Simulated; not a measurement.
A set of 12 reactions (redistribution), with CCSD(T)/CBS values in kJ/mol:

```
                                                                                           reaction      ΔE
                                           `COB(C)N` + `C[S][Sn][SH]` → `COB(C)S` + `C[S][Sn][NH2]`    98.9
                                          `C#C[SiH2]CCl` + `BS[SiH3]` → `C#C[SiH2]S[SiH3]` + `BCCl`    18.5
                                      `C[SiH](N)O[SiH3]` + `C[SeH]` → `C[SiH](N)[SeH]` + `CO[SiH3]`   108.8
    `[OH][Ti]([F])([F])[F]` + `CO[Si](Cl)(Cl)[SeH]` → `[OH][Ti]([F])([F])[SeH]` + `CO[Si](F)(Cl)Cl`   -23.7
                                      `CO[Si]F` + `N[CH](F)[GeH3]` → `CO[SiH]` + `N[C](F)(F)[GeH3]`   259.0
                  `OC(F)[SiH2]Br` + `CO[Si](O)([SiH3])Cl` → `OC(F)[SiH2][SiH3]` + `CO[Si](O)(Cl)Br`    -8.3
        `[O]=[Nb]([F])([F])[Cl]` + `CS[Si](F)(Cl)Cl` → `[O]=[Nb]([F])([Cl])[Cl]` + `CS[Si](F)(F)Cl`   -44.0
`[OH][Mo]([F])([F])(=[S])[Cl]` + `C=C(F)S[SiH3]` → `[OH][Mo]([F])([F])([F])=[S]` + `C=C(Cl)S[SiH3]`   -14.5
          `[CH3][Sn]([OH])([OH])[F]` + `NB(Cl)O[SiH3]` → `[OH][Sn]([OH])([F])[Cl]` + `CB(N)O[SiH3]`     3.9
                    `N#[C][In]([F])[Cl]` + `CC([SiH3])BCl` → `N#[C][In]([Cl])[Cl]` + `CC([SiH3])BF`  -103.6
              `C=C[SiH]([SiH3])[SiH3]` + `CO[SiH](O)Cl` → `[SiH3][SiH2][SiH3]` + `C=C[Si](O)(Cl)OC`   -14.2
                                  `C[O][Mg][O]C` + `NB1C[SiH2]1` → `C[O][Mg][NH2]` + `COB1C[SiH2]1`    55.1
```

Calculated with an electronic-structure code (gas phase, PBE0-D4/def2-TZVP geometries, no zero-point term in ΔE). CBS: MP2 limit from def2 TZ/QZ plus the TZ coupled-cluster correction, frozen cores. Functionals use def2-TZVPP. B3LYP here is the variant with VWN-RPA as its local correlation; programs differ in this. def2 core potentials past Kr. For Br, Ge, In, Mg, Mo, Nb, Se, Sn, Ti outer-core shells are correlated without core-valence functions, which leaves a few kJ/mol of doubt a bond. Scalar relativity is left out up to krypton. Each species was taken in one conformer, which may not be the lowest.

Question: Give the mean, mean absolute and largest difference (level minus CCSD(T)/CBS, kJ/mol) for: PBE-D4, B3LYP-D4, B2PLYP, PBE, r2SCAN, B3LYP, HF/def2-TZVPP, MP2/def2-TZVPP, CCSD/def2-TZVPP, CCSD(T)/def2-TZVPP, HF/def2-QZVPP, MP2/def2-QZVPP, HF/CBS(def2), CCSD/CBS(def2). (Best estimate.)

Answer: the program gave:
```json
{"level": "PBE-D4", "mean": "0.9", "mean absolute": "7.0", "largest": "17.8"}
{"level": "B3LYP-D4", "mean": "0.9", "mean absolute": "3.0", "largest": "6.9"}
{"level": "B2PLYP", "mean": "0.8", "mean absolute": "1.8", "largest": "3.5"}
{"level": "PBE", "mean": "1.0", "mean absolute": "6.6", "largest": "-15.3"}
{"level": "r2SCAN", "mean": "-0.3", "mean absolute": "3.0", "largest": "-10.3"}
{"level": "B3LYP", "mean": "1.1", "mean absolute": "3.1", "largest": "7.3"}
{"level": "HF/def2-TZVPP", "mean": "-1.7", "mean absolute": "8.2", "largest": "-25.2"}
{"level": "MP2/def2-TZVPP", "mean": "1.3", "mean absolute": "3.1", "largest": "7.2"}
{"level": "CCSD/def2-TZVPP", "mean": "-0.4", "mean absolute": "2.4", "largest": "-7.3"}
{"level": "CCSD(T)/def2-TZVPP", "mean": "-0.8", "mean absolute": "2.5", "largest": "-7.4"}
{"level": "HF/def2-QZVPP", "mean": "-1.6", "mean absolute": "8.7", "largest": "-23.5"}
{"level": "MP2/def2-QZVPP", "mean": "1.8", "mean absolute": "3.3", "largest": "10.9"}
{"level": "HF/CBS(def2)", "mean": "-1.6", "mean absolute": "8.8", "largest": "-23.3"}
{"level": "CCSD/CBS(def2)", "mean": "0.4", "mean absolute": "1.5", "largest": "-3.9"}
```

The largest T1 diagnostic in the set is 0.024, for `[OH][Mo]([F])([F])([F])=[S]` (customary mark 0.02).

CCSD(T)/CBS is a level of theory with its own doubt, and the functionals carry their triple-zeta basis error, so these figures describe this set and don't rank the functionals.

Wall-clock times of runs on species here (5 to 15 atoms): PBE-D4/def2-TZVPP single point (48 runs), 1.1 to 7.5 s each on 2 to 4 threads, plus one NVIDIA H100 GPU for 6 of the runs; PBE0-D4/def2-TZVPP single point (48 runs), 1.2 to 12 s each on 2 to 4 threads, plus one NVIDIA H100 GPU for 6 of the runs; MP2/def2-QZVPP single point (47 runs), 3.2 to 35 s each on 2 to 4 threads, plus one NVIDIA H100 GPU for 10 of the runs; CCSD(T)/def2-QZVPP single point, 21 s on one NVIDIA H100 GPU, with 2 threads; CCSD(T)/def2-TZVPP single point (48 runs), 3.8 s to 8.1 min each on 2 to 4 threads, plus one NVIDIA H100 GPU for 11 of the runs; PBE0-D4/def2-TZVP vibrational analysis (27 runs), 30 s to 3.9 min each on 2 to 4 threads, plus one NVIDIA H100 GPU for one of the runs. They ran on various AMD EPYC, Arm Neoverse and Intel Xeon processors (where recorded). Some hosts and some GPUs were shared with other jobs. The program was a development build.
